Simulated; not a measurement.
Geometry optimisation, UKS PBE0-D4/def2-SVP.

Input:

```yaml
crystal:
  periodic: [false, false, false]
  atoms:
    - { symbol: Al, position_ang: [-0.011982, -0.129558, 0.477752] }
    - { symbol: H, position_ang: [0.183374, -1.666149, 0.88931] }
    - { symbol: C, position_ang: [1.627659, -6.6e-05, -0.648707] }
    - { symbol: H, position_ang: [1.948048, -0.968013, -1.054141] }
    - { symbol: H, position_ang: [1.380264, 0.689532, -1.472556] }
    - { symbol: H, position_ang: [2.418246, 0.419223, -0.00691] }
    - { symbol: Cl, position_ang: [-1.885708, 0.400264, -0.361518] }
    - { symbol: O, position_ang: [0.205654, 0.137189, 2.175464] }
    - { symbol: H, position_ang: [-0.524454, 0.316378, 2.777607] }
magnetization:
  spin_polarized: true
  initial_magnetization: 1
basis:
  gaussian: { orbitals: def2-SVP }
hamiltonian:
  xc: pbe0
  dispersion: d4
relax:
  f_tol: 0.03
  max_steps: 50
```

Run as:

```bash
$ dft run input.yaml --threads 4 --pin off --max-ram 5120MiB --backend cpu --events-out ev --progress --plain --runs-dir out
```

Problem. Where does it end, and by what steps?

Solution. It converged. After 14 steps the energy has fallen by 0.395 eV; H9 moved furthest, 0.81 Å.

| step | energy less start (eV) | largest force component (eV/Å) | accepted |
| --- | --- | --- | --- |
| 0 | 0.0000 | 1.311 | yes |
| 1 | -0.1038 | 0.565 | yes |
| 2 | -0.1719 | 0.767 | yes |
| 3 | -0.2214 | 0.749 | yes |
| 4 | -0.2571 | 0.486 | yes |
| 5 | -0.3106 | 0.585 | yes |
| 6 | -0.3132 | 1.087 | yes |
| 7 | -0.3653 | 0.279 | yes |
| 8 | -0.3796 | 0.190 | yes |
| 9 | -0.3886 | 0.260 | yes |
| 10 | -0.3916 | 0.172 | yes |
| 11 | -0.3931 | 0.108 | yes |
| 12 | -0.3938 | 0.096 | yes |
| 13 | -0.3946 | 0.051 | yes |
| 14 | -0.3948 | 0.029 | yes |

```xyz
9
Properties=species:S:1:pos:R:3
Al -0.140 -0.546 0.701
H 0.357 -2.055 0.598
C 1.660 0.048 -0.600
H 1.666 -0.698 -1.400
H 1.259 1.040 -0.839
H 2.443 -0.018 0.162
Cl -1.764 0.106 -0.504
O 0.170 0.281 2.161
H -0.309 1.040 2.497
```

Whether the end is a true minimum wasn't checked by a vibrational analysis.

The run took 46 s on 4 threads of Arm Neoverse N1, with other jobs on the host, peak memory 0.25 GiB.
